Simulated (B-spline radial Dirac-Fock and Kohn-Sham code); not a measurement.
# Magnetic form factor of the 4f shell of Fr³²⁺

System: francium as Fr³²⁺, [Kr] 4d10 4f9.

Input of the calculation (task.json; shells as n, l, electrons):

```json
{"items": [{
  "Z": 87,
  "q": 32,
  "cfg": [[1, 0, 2], [2, 0, 2], [2, 1, 6], [3, 0, 2], [3, 1, 6], [3, 2, 10], [4, 0, 2], [4, 1, 6], [4, 2, 10], [4, 3, 9]],
  "A": 223,
  "rrms": 5.6951,
  "do": ["scatter"],
  "s": [0.0, 0.08, 0.1, 0.12, 0.14, 0.17, 0.21, 0.26, 0.31, 0.38, 0.46, 0.56, 0.68, 0.83, 1.01, 1.23, 1.49, 1.82, 2.21, 2.69, 3.27, 3.97, 4.83],
  "pz": [0, 0.1, 0.2, 0.3, 0.4, 0.5, 0.6, 0.8, 1.0, 1.2, 1.4, 1.6, 1.8, 2.0, 2.5, 3.0, 4.0, 5.0, 7.0, 10.0, 15.0, 20.0, 30.0, 40.0, 60.0, 100.0],
  "hv_scatter": [2000, 5000, 17479.3, 20000, 30000, 50000, 200000, 1000000]
}]}
```

Launch: `python xray_run.py task.json out`

These are calculated numbers from a radial atomic solver; the model is Dirac-Fock orbitals of the configuration average with a finite nucleus. ⟨j_K⟩ is the integral of the 4f radial density with the spherical Bessel function j_K(4πsr), s = sin θ/λ.

Hund's rules give S = 5/2, L = 5, J = 15/2 for 4f9, so g = 1.333, and the dipole approximation is F = ⟨j0⟩ + C₂⟨j2⟩ with C₂ = (2 − g)/g = 0.500.

| s (Å⁻¹) | ⟨j0⟩ | ⟨j2⟩ | ⟨j4⟩ | ⟨j6⟩ | F (dipole) |
| --- | --- | --- | --- | --- | --- |
| 0 | 1.0000 | 0.0000 | 0.0000 | 0.0000 | 1.0000 |
| 0.08 | 0.9932 | 0.0027 | 0.0000 | 0.0000 | 0.9945 |
| 0.1 | 0.9894 | 0.0042 | 0.0000 | 0.0000 | 0.9915 |
| 0.12 | 0.9847 | 0.0061 | 0.0000 | 0.0000 | 0.9878 |
| 0.14 | 0.9792 | 0.0083 | 0.0000 | 0.0000 | 0.9834 |
| 0.17 | 0.9695 | 0.0121 | 0.0001 | 0.0000 | 0.9756 |
| 0.21 | 0.9539 | 0.0183 | 0.0001 | 0.0000 | 0.9630 |
| 0.26 | 0.9302 | 0.0275 | 0.0003 | 0.0000 | 0.9439 |
| 0.31 | 0.9022 | 0.0383 | 0.0006 | 0.0000 | 0.9214 |
| 0.38 | 0.8567 | 0.0555 | 0.0014 | 0.0000 | 0.8844 |
| 0.46 | 0.7970 | 0.0773 | 0.0028 | 0.0001 | 0.8357 |
| 0.56 | 0.7141 | 0.1064 | 0.0057 | 0.0002 | 0.7673 |
| 0.68 | 0.6078 | 0.1409 | 0.0111 | 0.0006 | 0.6783 |
| 0.83 | 0.4741 | 0.1790 | 0.0212 | 0.0016 | 0.5636 |
| 1.01 | 0.3262 | 0.2114 | 0.0375 | 0.0042 | 0.4319 |
| 1.23 | 0.1796 | 0.2272 | 0.0609 | 0.0099 | 0.2932 |
| 1.49 | 0.0621 | 0.2159 | 0.0872 | 0.0206 | 0.1700 |

Radial moments of the shell: ⟨r²⟩ = 0.1452, ⟨r⁴⟩ = 0.03472, ⟨r⁶⟩ = 0.01246 in powers of bohr.
